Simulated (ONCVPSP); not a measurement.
**No (Z = 102): one change to an ONCV potential, before and after**

- Element: nobelium
- Generator: ONCVPSP 4.0.1
- Type: optimised norm-conserving Vanderbilt (ONCV)
- Functional: PBEsol
- Relativity: scalar-relativistic
- Frozen core: [Xe] 4f14 5d10
- Valence charge: 24
- Reference configuration: 5f14 6s2 6p6 7s1.5 7p0.5
- Partial waves: 6s+7s: rc 1.60 bohr, ncon 3, nbas 7, qcut 6 1/bohr, 2 projectors; 6p+7p: rc 2.10 bohr, ncon 5, nbas 9, qcut 6.6 1/bohr, 3 projectors, debl 0.9 Ha; d scattering state at 0.34 Ha: rc 2.05 bohr, ncon 5, nbas 10, qcut 5 1/bohr, 2 projectors, debl 0.4 Ha; 5f: rc 1.55 bohr, ncon 5, nbas 10, qcut 11.4 1/bohr, 3 projectors, debl 2.8 Ha
- Local potential: polynomial inside 1.20 bohr (lpopt 5, dvloc0 6 Ha)
- Core correction: Teter function, fcfact 5.75, rcfact 1.1

In the d channel the program set the typed energies aside and used 0.050, 0.450 Ha.

All-electron outer shells of the reference configuration (PBEsol, scalar-relativistic, ld1.x):

```
shell  level (eV)  outermost node (bohr)  outermost maximum (bohr)
   5d     -147.52                   0.36                      0.65
   6s      -65.21                   0.64                      1.09
   6p      -26.77                   0.73                      1.35
   5f       -6.89                   0.36                      0.79
   7s       -4.82                   1.45                      3.04
   7p       -1.24                   1.94                      4.89
```

Change: p: rc 1.98.

Cutoffs: the cutoffs (Ha) at which the residual kinetic energy of the hardest occupied pseudo-wave falls to 1 and 0.1 mHa per electron; they do not see the model core or the augmentation charge, which bear on the density cutoff. Errors are all-electron minus pseudo energies relative to the spin-unpolarised reference configuration.

Task: How do hardness, ghosts and transferability respond?

Result: The potential gets neither clearly harder nor softer (55 Ha and 60 Ha → 55 Ha and 60 Ha); the errors of the 4 common tests hardly move; neither file shows a bound ghost.

```tsv
quantity	base	changed
cutoff, loose	55 Ha	55 Ha
cutoff, tight	60 Ha	60 Ha
loose cutoff by channel	s 16 Ha, p 16 Ha, f 55 Ha	s 16 Ha, p 17 Ha, f 55 Ha
bound ghosts	none	none
GHOST(+) flags under 300 eV	s at 68.3 eV, p at 297.2 eV	s at 68.3 eV
error for 5f14 6s2 6p6 7s2 7p0, meV [ΔE -1.74 eV]	+1.5	+1.5
error for 5f14 6s2 6p6 7s1 7p0, meV [ΔE 5.16 eV]	-3.7	-3.7
error for 5f14 6s2 6p6 7s0 7p0, meV [ΔE 18.00 eV]	-12	-12
error for 5f14 6s2 6p6 7s1 7p1, meV [ΔE 1.83 eV]	-1.6	-1.6
s: phases at 1.63 bohr within 0.05 rad from the reference energy up to (Ha; the scan ends near 5)	2.2	2.2
d: phases at 2.08 bohr within 0.05 rad from the reference energy up to (Ha; the scan ends near 5)	3.6	3.6
f: phases at 1.58 bohr within 0.05 rad from the reference energy up to (Ha; the scan ends near 5)	to the end of the scan	to the end of the scan
rms error of d²Exc/dni dnj with the model core, mHa	1.77	1.76
```

Run times: of two timed runs behind this, the shorter took 8 s of wall time and the longer 8.7 s, on one thread (processor not recorded).
